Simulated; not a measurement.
## What each rung costs, and what it gives

Saddle point of CH₆BF₂N, closed shell (CH₃BF₂ ([CH3][B]([F])[F]) + NH₃ → BNH₂F₂ ([NH2][B]([F])[F]) + CH₄; bonds formed: C2–H5; dative contacts that become bonds: B1–N6; bonds broken: B1–C2, H5–N6), PBE0-D4/def2-TZVP structure:

B1  (0.698, -0.338, -0.070)
C2  (-1.057, -0.307, -0.649)
F3  (1.453, -0.036, -1.157)
F4  (0.882, -1.558, 0.494)
H5  (-0.452, 0.496, 0.301)
N6  (0.649, 0.814, 0.975)
H7  (-1.412, 0.518, -1.271)
H8  (-1.855, -0.662, 0.008)
H9  (-0.813, -1.130, -1.324)
H10  (1.161, 1.653, 0.747)
H11  (0.747, 0.549, 1.944)
(Å)

Barriers are electronic and count from the start structure reached by relaxing down the imaginary mode.

Basis: as named in each row; cores frozen in the correlated methods. B3LYP uses VWN-RPA correlation. Extrapolation: Hartree–Fock as exp(−7.88 √X), correlation as X^−2.97.

Times are rough, for one single point on 4 threads of a shared host (AMD EPYC).

The estimate by CCSD(T) at an estimated basis limit (MP2 extrapolated from triple and quadruple zeta, plus CCSD(T) − MP2 in triple zeta) is 198.9 kJ/mol.

| method | basis | time (s) | barrier (kJ/mol) | method less estimate |
| --- | --- | --- | --- | --- |
| HF | STO-3G | under 1 | 312.9 | 114.0 |
| PBE-D4 | STO-3G | 1 | 169.8 | -29.1 |
| SPW92 | def2-SVP | 2 | 138.4 | -60.5 |
| SPW92 | def2-TZVPP | 3 | 148.6 | -50.3 |
| B3LYP-D4 | 6-31G | 3 | 215.6 | 16.6 |
| PBE-D4 | def2-SVP | 3 | 157.3 | -41.7 |
| PBE0-D4 | def2-SVP | 4 | 176.0 | -22.9 |
| PBE-D4 | def2-TZVPP | 4 | 165.7 | -33.2 |
| BLYP-D4 | def2-TZVPP | 4 | 180.4 | -18.5 |
| B3LYP-D4 | def2-TZVPP | 6 | 191.2 | -7.7 |
| r2SCAN-D4 | def2-TZVPP | 8 | 177.1 | -21.8 |
| BHLYP-D4 | def2-TZVPP | 8 | 210.1 | 11.2 |
| PBE0-D4 | def2-TZVPP | 8 | 181.0 | -18.0 |
| wB97M-V | def2-SVP | 9 | 184.3 | -14.6 |
| CAM-B3LYP-D4 | def2-TZVPP | 9 | 195.2 | -3.8 |
| r2SCAN0-D4 | def2-TZVPP | 10 | 187.5 | -11.5 |
| RPA on PBE | def2-TZVPP | 13 | 200.3 | 1.4 |
| B97M-V | def2-TZVPP | 14 | 190.7 | -8.2 |
| B2PLYP | def2-TZVPP | 14 | 195.7 | -3.3 |
| PBE-QIDH | def2-TZVPP | 14 | 193.2 | -5.7 |
| wB97X-V | def2-TZVPP | 16 | 194.9 | -4.0 |
| CCSD(T) | def2-SVP | 18 | 206.3 | 7.4 |
| wB97M-V | def2-TZVPP | 18 | 191.5 | -7.4 |
| MP2 | def2-QZVPP | 52 | 192.4 | -6.5 |
| CCSD(T) | def2-TZVPP | 270 | 200.7 | 1.8 |

All methods are single points on the PBE0-D4 structures.

The T1 diagnostic stays at or below 0.011.

The step is the kind of exchange with an N–H group that builds nitride films in atomic layer and chemical vapour deposition.

Labels in which every atom is bracketed show which atoms are joined, not bond orders.
